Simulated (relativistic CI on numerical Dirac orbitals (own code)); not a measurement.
Line list: Forbidden lines, Cn71+

Computed by Dirac-Coulomb-Breit CI, KLI orbitals optimised for each configuration, model QED, unscaled Slater integrals (own radial code, finite nucleus).

Configurations in the expansion (outside the closed core [Ar] 3d10): 4s2 4p6 4d5, 4s2 4p6 4d4 4f, 4s2 4p5 4d6, 4s 4p6 4d5 4f, 4p6 4d7, 4p5 4d8, 4s2 4p6 4d3 5s2, 4s2 4p6 4d2 4f 5s2, 4s 4p6 4d3 4f 5s2. Double excitations out of closed p, d and f shells are left out; levels of such configurations are missing from the list, as are those of other unlisted configurations, and high levels can miss mixing partners.

| λ vac (nm) | Lower | Upper | Type | A (s⁻¹) | gf | Branching (%) |
| --- | --- | --- | --- | --- | --- | --- |
| 7.4158 | 4s2 4p6 4d5 6S_5/2 [2] | 4s2 4p6 4d5 4P_3/2 [17] | M1 | 1.71e+07 | 5.65e-05 | 23.6 |
| 7.4348 | 4s2 4p6 4d5 4G_7/2 [3] | 4s2 4p6 4d5 4F_5/2 [21] | M1 | 1.38e+07 | 6.86e-05 | 27.1 |
| 7.6308 | 4s2 4p6 4d5 2H_11/2 [4] | 4s2 4p6 4d5 2H_9/2 [19] | M1 | 8.24e+06 | 7.20e-05 | 18.6 |
| 7.7247 | 4s2 4p6 4d5 6S_5/2 [2] | 4s2 4p6 4d5 4D_7/2 [12] | M1 | 1.19e+07 | 8.51e-05 | 24.7 |
| 7.7672 | 4s2 4p6 4d5 4G_7/2 [3] | 4s2 4p6 4d5 2F_5/2 [18] | M1 | 1.46e+07 | 7.91e-05 | 34.0 |
| 7.8356 | 4s2 4p6 4d5 2G_9/2 [6] | 4s2 4p6 4d5 2H_9/2 [19] | M1 | 2.54e+07 | 2.34e-04 | 57.3 |
| 7.8723 | 4s2 4p6 4d5 4D_3/2 [5] | 4s2 4p6 4d5 4P_3/2 [17] | M1 | 3.62e+07 | 1.35e-04 | 49.9 |
| 7.9320 | 4s2 4p6 4d5 4D_3/2 [5] | 4s2 4p6 4d5 4D_1/2 [16] | M1 | 4.12e+07 | 7.77e-05 | 68.3 |
| 7.9416 | 4s2 4p6 4d5 2D_5/2 [1] | 4s2 4p6 4d5 4D_3/2 [5] | M1 | 3.89e+07 | 1.47e-04 | 100.0 |
| 7.9651 | 4s2 4p6 4d5 2H_11/2 [4] | 4s2 4p6 4d5 2I_13/2 [15] | M1 | 6.12e+06 | 8.15e-05 | 99.0 |
| 7.9844 | 4s2 4p6 4d5 2F_7/2 [8] | 4s2 4p6 4d5 4F_5/2 [21] | M1 | 1.58e+07 | 9.06e-05 | 31.0 |
| 8.0214 | 4s2 4p6 4d5 2D_5/2 [1] | 4s2 4p6 4d5 4G_7/2 [3] | M1 | 1.93e+07 | 1.49e-04 | 99.7 |
| 8.0396 | 4s2 4p6 4d5 4G_7/2 [3] | 4s2 4p6 4d5 4G_9/2 [14] | M1 | 1.67e+07 | 1.62e-04 | 51.9 |
| 8.0781 | 4s2 4p6 4d5 6S_5/2 [2] | 4s2 4p6 4d5 6S_5/2 [11] | M1 | 7.27e+07 | 4.27e-04 | 90.1 |
| 8.1066 | 4s2 4p6 4d5 2H_11/2 [4] | 4s2 4p6 4d5 4G_9/2 [14] | M1 | 1.07e+07 | 1.05e-04 | 33.1 |
| 8.1375 | 4s2 4p6 4d5 4G_7/2 [3] | 4s2 4p6 4d5 4D_7/2 [12] | M1 | 1.72e+07 | 1.36e-04 | 35.7 |
| 8.1802 | 4s2 4p6 4d5 2H_11/2 [4] | 4s2 4p6 4d5 4G_11/2 [13] | M1 | 2.74e+07 | 3.30e-04 | 85.3 |
| 8.2164 | 4s2 4p6 4d5 2D_5/2 [7] | 4s2 4p6 4d5 2F_5/2 [18] | M1 | 1.50e+07 | 9.13e-05 | 35.1 |
| 8.4435 | 4s2 4p6 4d5 2G_9/2 [6] | 4s2 4p6 4d5 4D_7/2 [12] | M1 | 1.08e+07 | 9.20e-05 | 22.4 |
| 8.4674 | 4s2 4p6 4d5 2D_5/2 [1] | 4s2 4p6 4d5 6S_5/2 [2] | M1 | 4.55e+07 | 2.93e-04 | 100.0 |

Terms are leading LS components. Brackets give the number of a level in order of energy, since labels repeat. The list gives strong lines, with weight on those to low levels, among the lowest 200 of 1946 levels, so that lines to higher ones, which can be the strongest, are missing. Levels whose partners in the same complex of configurations lie outside the list can be far off, and so can their lines. Rates are taken at the computed energies, electric ones in the length gauge.

At this charge energies of transitions that change n are usually good to better than 1 %, and those within a shell (Δn = 0) to a few per cent.

LS names give the leading component of a level, which can be under half, so a name can repeat, a term be missing and a line seem to break the LS rules.

Time and hardware: the run behind this needed 0.87 s of wall time on one thread of Intel Xeon 6975P-C (Granite Rapids). The host was shared with other jobs, which can slow a run.
